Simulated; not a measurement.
Polarisability of the thorium ion Th4+, [Rn], at imaginary frequency. All-electron calculation, non-relativistic Kohn-Sham, LB94 model potential, spin-polarised, spherical densities, point nucleus; relativity is left out, which matters for an element this heavy. Program: a radial shooting solver on a logarithmic mesh with Libxc functionals. Response by self-consistent Sternheimer equations with the Hartree and adiabatic LDA kernel.

w (hartree)  alpha1(iw) (bohr^3)  alpha2(iw) (bohr^5)
0.00266                    8.525                38.60
0.0143                     8.523                38.58
0.0360                     8.514                38.49
0.0697                     8.485                38.22
0.118                      8.411                37.55
0.186                      8.249                36.21
0.280                      7.926                33.97
0.413                      7.334                30.74
0.605                      6.358                26.60
0.892                      4.985                21.54
1.35                       3.428                15.54
2.12                       2.048                9.342
3.59                       1.048                4.389
6.94                      0.4105                1.486
17.5                     0.09856               0.2796

Static values: alpha1 = 8.525 bohr^3 (1.263 angstrom^3; uncoupled 15.06), alpha2 = 38.60 bohr^5, alpha3 = 238.7 bohr^7. C6 = 61.23, C8 = 1327, triple-dipole C9 = 372.8 atomic units. One-pole (London) frequency 4 C6 / (3 alpha1^2) = 1.123 hartree, against 2.222 for minus the highest occupied eigenvalue.

The run behind this took 1.6 s of wall time on one thread (processor not recorded).
